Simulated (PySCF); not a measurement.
Input for PySCF:
```python
from pyscf import gto, scf, dft

mol = gto.Mole()
mol.atom = '''
    I     0.00000000    0.00000000    0.00000000
'''
mol.basis = 'sto-3g'
mol.spin = 1
mol.verbose = 4
mol.build()

mf = dft.UKS(mol)
mf.xc = 'pbe0'
mf.kernel()
mf.analyze()
```

### Question
What is the computed number of basis functions (PBE0/STO-3G)?

### Answer
27
